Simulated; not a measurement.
Reaction (silylene formation by 1,1-elimination): `O[SiH2]C=S` → `OC=S` + `[SiH2]`

Calculated with an electronic-structure code (gas phase, PBE0-D4/def2-TZVP geometries, no zero-point term in ΔE). CCSD(T)/CBS adds triple-zeta CCSD(T) − MP2 to the extrapolated MP2 energy (def2 sets, frozen cores). This one scheme is used for every species. One conformer a species, not always the lowest.

```tsv
species	CCSD(T)/CBS(def2) energy (Eh)
`O[SiH2]C=S`	-802.50269
`OC=S`	-512.17609
`[SiH2]`	-290.19011
```

**Question.** Work out ΔE.

**Answer.** ΔE = (-512.17609) + (-290.19011) − (-802.50269) = 0.13649 Eh = +358.4 kJ/mol.

**Question.** What do rigid-rotor, harmonic-oscillator terms from PBE0-D4/def2-TZVP frequencies (298.15 K, 1 bar) make of the CCSD(T)/CBS value? (Best estimate.)

**Answer.** The program gave: ΔZPE = -12.2 kJ/mol, ΔH = +350.3 kJ/mol, ΔS = 151 J/(mol·K), ΔG = +305.1 kJ/mol.

Largest T1 diagnostic among the species: 0.018.

At CCSD(T), def2-SVP lies −47.8 kJ/mol from the extrapolated value and def2-TZVPP −11.2 kJ/mol. The D4 term adds +14.0 kJ/mol with B3LYP and +7.4 kJ/mol with PBE0; it sums over pairs of atoms, weighted by their polarisabilities, and B3LYP, whose exchange is more repulsive, gets the larger term.

B3LYP here is the variant with VWN-RPA as its local correlation; programs differ in this.

Wall-clock times of runs on species here (3 to 8 atoms): CCSD(T)/def2-SVP single point (3 runs), 0.15 to 3.6 s each; PBE0-D4/def2-TZVP vibrational analysis (3 runs), 0.9 s to 2.2 min each. They ran on 2 threads of Arm Neoverse V1 or Intel Xeon Platinum 8259CL (where recorded). Some hosts were shared, so the times are rough. The program was a development build.
